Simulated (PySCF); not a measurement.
Input for PySCF (trifluoro(vinyl)silane with one C–H bond, C2–H9, stretched to 1.8 times its normal length):
```python
from pyscf import gto, scf, mcscf
import numpy

mol = gto.M(
    atom='''
C    -2.429649    0.312655   -0.425274
C    -1.189731    0.629290   -0.776991
Si    0.345164   -0.029200    0.042144
F     1.301381   -0.846369   -0.926809
F     1.289575    1.093060    0.649812
F     0.059775   -1.015259    1.251650
H    -2.635942   -0.368238    0.384032
H    -3.288406    0.722078   -0.932822
H    -0.935045    1.873267   -2.257543
''',
    basis='6-31g',
    charge=0,
    spin=0,
    verbose=3,
)

mf = scf.RHF(mol)
mf.kernel()
mc = mcscf.CASSCF(mf, 3, 2)
mc.fix_spin_(ss=0.0)
mc = mc.newton()
mc.kernel()
occ = numpy.linalg.eigvalsh(mc.fcisolver.make_rdm1(mc.ci, mc.ncas, mc.nelecas))[::-1]
ss = mc.fcisolver.spin_square(mc.ci, mc.ncas, mc.nelecas)[0]
print('natural occupations', occ.round(4), ' <S^2>', round(ss, 4))
```

### Question
What is the computed natural occupations of the active orbitals (PySCF with CASSCF(2,3)/6-31G)?

### Answer
1.81, 0.19, 0.00

### Question
What SCF-reference HOMO-LUMO gap does CASSCF(2,3)/6-31G give?

### Answer
12.20 eV

### Question
What SCF-reference HOMO energy does CASSCF(2,3)/6-31G give?

### Answer
-11.40 eV

### Question
Predict the number of basis functions from CASSCF(2,3)/6-31G.

### Answer
64

### Question
What SCF-reference Mulliken (on the basis functions themselves) charges in atom order does CASSCF(2,3)/6-31G give?

### Answer
C1 -0.31, C2 -0.46, Si3 1.96, F4 -0.57, F5 -0.57, F6 -0.57, H7 0.22, H8 0.23, H9 0.07

### Question
Give the nuclear repulsion energy at the level CASSCF(2,3)/6-31G.

### Answer
313.4485 Eh
